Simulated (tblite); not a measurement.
C₅H₂Cl₂OS.
Bonds: O1–C2 (double), C2–Cl3, C2–C4, C4–C5 (aromatic), C5–C6 (aromatic), C6–C7 (aromatic), C7–Cl8, C7–S9 (aromatic), C4–S9 (aromatic). Hydrogens: H10 on C5; H11 on C6.

Computed with GFN2-xTB (tblite), gas phase: L-BFGS steps from a force-field or distance-geometry start until the largest atomic force falls under 0.01 eV/Å.

Step 10: E = -765.2283 eV
```
atom  x, y, z in Å  |  force x, y, z in eV/Å
O1     -2.7366    0.6404    1.3908    0.098  -0.026  -0.076
C2     -2.0976    0.4442    0.4049    0.073   0.000   0.148
Cl3    -2.8926    0.4896   -1.1827   -0.088   0.015  -0.021
C4     -0.6924    0.1575    0.2786    0.031  -0.012  -0.097
C5      0.0414   -0.0694   -0.8653    0.016  -0.012  -0.092
C6      1.3931   -0.3199   -0.6208    0.067  -0.017  -0.022
C7      1.6899   -0.2832    0.7159   -0.003   0.010   0.053
Cl8     3.2339   -0.5396    1.3793   -0.023   0.009   0.091
S9      0.3126    0.0612    1.7020   -0.015  -0.003  -0.047
H10    -0.3813   -0.0563   -1.8537   -0.040   0.010   0.039
H11     2.1350   -0.5218   -1.3750   -0.115   0.027   0.024
```

Step 11: E = -765.2302 eV
```
atom  x, y, z in Å  |  force x, y, z in eV/Å
O1     -2.7305    0.6395    1.3944    0.054  -0.016  -0.064
C2     -2.0944    0.4439    0.4077    0.043  -0.004   0.043
Cl3    -2.8928    0.4894   -1.1859   -0.068   0.018   0.064
C4     -0.6913    0.1572    0.2762   -0.004  -0.005  -0.086
C5      0.0407   -0.0697   -0.8677    0.047  -0.016  -0.102
C6      1.3919   -0.3198   -0.6214    0.067  -0.013   0.023
C7      1.6906   -0.2830    0.7157   -0.035   0.011   0.023
Cl8     3.2318   -0.5389    1.3858   -0.028   0.009   0.068
S9      0.3114    0.0610    1.6980    0.008  -0.001   0.033
H10    -0.3843   -0.0558   -1.8549   -0.027   0.006   0.032
H11     2.1323   -0.5211   -1.3739   -0.057   0.010  -0.035
```

Task: Estimate the geometry and energy of step 12. (The exact step hangs on the optimiser's Hessian estimate; all steps are aligned on step 11, rigid shifts and turns removed.)

Result: E = -765.2313 eV, largest force 0.115 eV/Å
```
atom  x, y, z in Å  |  force x, y, z in eV/Å
O1     -2.7263    0.6387    1.3960    0.026  -0.006  -0.018
C2     -2.0911    0.4435    0.4099    0.006  -0.005  -0.057
Cl3    -2.8938    0.4896   -1.1864   -0.054   0.018   0.100
C4     -0.6903    0.1568    0.2733    0.014  -0.008  -0.069
C5      0.0415   -0.0703   -0.8708    0.039  -0.007  -0.022
C6      1.3921   -0.3198   -0.6211    0.049  -0.011  -0.008
C7      1.6901   -0.2827    0.7156   -0.023   0.008   0.038
Cl8     3.2295   -0.5382    1.3911   -0.030   0.009   0.052
S9      0.3106    0.0610    1.6959    0.003   0.002   0.054
H10    -0.3868   -0.0553   -1.8554   -0.021   0.001  -0.010
H11     2.1301   -0.5206   -1.3741   -0.011  -0.001  -0.060
```

The energy changes by -0.0011 eV. The first-order estimate −F·Δx gives -0.0016 eV and the mean of the old and new forces, exact on a quadratic surface, -0.0011 eV. The step makes an angle of 51° with the force vector and moves no atom by more than 0.006 Å.
